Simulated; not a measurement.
Reaction (silylene formation by 1,1-elimination): `C#C[SiH2]CC` → `C#C` + `CC[SiH]`

Gas-phase electronic energies from the program, PBE0-D4/def2-TZVP geometries. CBS: MP2 limit from def2 TZ/QZ plus the TZ coupled-cluster correction, frozen cores. This one scheme is used for every species. One conformer a species, not always the lowest.

`C#C[SiH2]CC`:

Cartesian coordinates in Å:
```
C -1.203 -1.840 1.906
C -1.135 -0.806 1.289
Si -1.003 0.744 0.325
C 0.163 0.498 -1.118
C 1.574 0.094 -0.703
H -1.269 -2.752 2.455
H -2.363 1.120 -0.141
H -0.496 1.805 1.236
H 0.181 1.431 -1.692
H -0.275 -0.258 -1.778
H 2.036 0.853 -0.067
H 1.568 -0.843 -0.140
H 2.222 -0.046 -1.572
```

`C#C`:

Cartesian coordinates in Å:
```
C 0.155 0.553 -0.170
C -0.155 -0.553 0.170
H 0.430 1.536 -0.473
H -0.430 -1.536 0.473
```

`CC[SiH]`:

Z-matrix (Å, degrees):
```
C
C 1 1.523
H 1 1.093 2 111.1
H 1 1.094 2 112.0 3 119.8
H 1 1.092 2 111.0 3 -119.2
Si 2 1.891 1 121.0 3 67.6
H 2 1.111 1 109.8 3 -179.7
H 2 1.095 1 111.7 3 -64.8
H 6 1.532 2 94.7 1 32.0
```

```tsv
species	CCSD(T)/CBS(def2) energy (Eh)
`C#C[SiH2]CC`	-446.05603
`C#C`	-77.22717
`CC[SiH]`	-368.72354
```

Task: Work out ΔE.

Result: ΔE = (-77.22717) + (-368.72354) − (-446.05603) = 0.10532 Eh = +276.5 kJ/mol.

Largest T1 diagnostic among the species: 0.013.

In def2-TZVPP, CCSD(T) changes the Hartree–Fock value by +6.4 kJ/mol (the triples alone add +3.4 kJ/mol) and MP2 changes it by +27.2 kJ/mol. From PBE to PBE0 (25 % exact exchange), in def2-TZVPP and without D4, ΔE moves by +11.3 kJ/mol. The D4 term adds +12.0 kJ/mol with B3LYP and +6.9 kJ/mol with PBE0; it sums over pairs of atoms, weighted by their polarisabilities, and B3LYP, whose exchange is more repulsive, gets the larger term.

B3LYP here is the variant with VWN-RPA as its local correlation; programs differ in this.

Wall-clock times of runs on species here (4 to 13 atoms): PBE0-D4/def2-TZVPP single point (3 runs), 0.4 to 3.1 s each on 2 to 4 threads; PBE0-D4/def2-TZVP relaxation (3 runs), 2.4 to 23 s each on 2 to 4 threads; CCSD(T)/def2-TZVPP single point (3 runs), 1.1 s to 3.2 min each on 2 to 4 threads; PBE0-D4/def2-TZVP vibrational analysis (2 runs), 6 to 47 s each on 2 threads. The processor was Arm Neoverse V2 (where recorded). Some hosts were shared, so the times are rough. The program was a development build.
